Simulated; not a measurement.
`C=NB(F)F` + HBr → `FB(F)Br` + `C=N` at 600 K and 1 bar (ligand exchange at a B–N bond).

Gas-phase electronic energies from the program, PBE0-D4/def2-TZVP geometries. CCSD(T)/CBS adds triple-zeta CCSD(T) − MP2 to the extrapolated MP2 energy (def2 sets, frozen cores). This one scheme is used for every species. For Br outer-core shells are correlated without core-valence functions, which leaves a few kJ/mol of doubt a bond. Scalar relativity is left out up to krypton. Each species was taken in one conformer, which may not be the lowest.

| species | CCSD(T)/CBS energy (Eh) | H − E (kJ/mol) | S (J/(mol·K)) |
| --- | --- | --- | --- |
| `C=NB(F)F` | -318.45710 | 150.8 | 367.8 |
| HBr | -2573.91920 | 33.5 | 219.1 |
| `FB(F)Br` | -2797.85348 | 59.5 | 332.0 |
| `C=N` | -94.52360 | 129.6 | 259.4 |

H − E and S are ideal-gas, rigid-rotor, harmonic terms from PBE0-D4/def2-TZVP, for one conformer and one mirror image of each species. 1 Eh = 2625.50 kJ/mol, R = 8.31446 J/(mol·K).

Q: By hand: ΔE, ΔH, ΔS and ΔG.

A: ΔE = (-2797.85348) + (-94.52360) − (-318.45710) − (-2573.91920) = -0.00078 Eh = -2.0 kJ/mol. Δ(H − E) = 59.5 + 129.6 − 150.8 − 33.5 = 4.8, so ΔH = 2.8 kJ/mol. ΔS = 332.0 + 259.4 − 367.8 − 219.1 = 4.5 J/(mol·K). ΔG = 2.8 − 600 × (4.5)/1000 = 0.1 kJ/mol.

Q: By hand: the equilibrium constant, and the temperature at which ΔG would vanish if ΔH and ΔS stayed fixed.

A: log₁₀ K = −ΔG/(RT ln 10) = 0.0. ΔG = 0 at ΔH/ΔS = 622 K, though so small a ΔH makes that figure unsure.

TΔS isn't small against ΔH here. The sign of ΔG lies within the doubt. A doubt of 5 kJ/mol in ΔE shifts log₁₀ K by 0.4 here. Other conformers and mirror images would add mixing entropy, several J/(mol·K) or more a flexible species. These are equilibria of isolated gas molecules and say nothing of rates. Largest T1 diagnostic: 0.013 (customary marks: 0.02 for closed shells, 0.045 for open ones).

Wall times of runs on species here (2 to 7 atoms): PBE0-D4/def2-TZVP relaxation (4 runs), 2.5 to 28 s each; PBE0-D4/def2-TZVP vibrational analysis (4 runs), 3.5 to 74 s each. They ran on 2 to 4 threads of various AMD EPYC and Arm Neoverse processors (where recorded). Some hosts were shared, so the times are rough. The program was a development build.
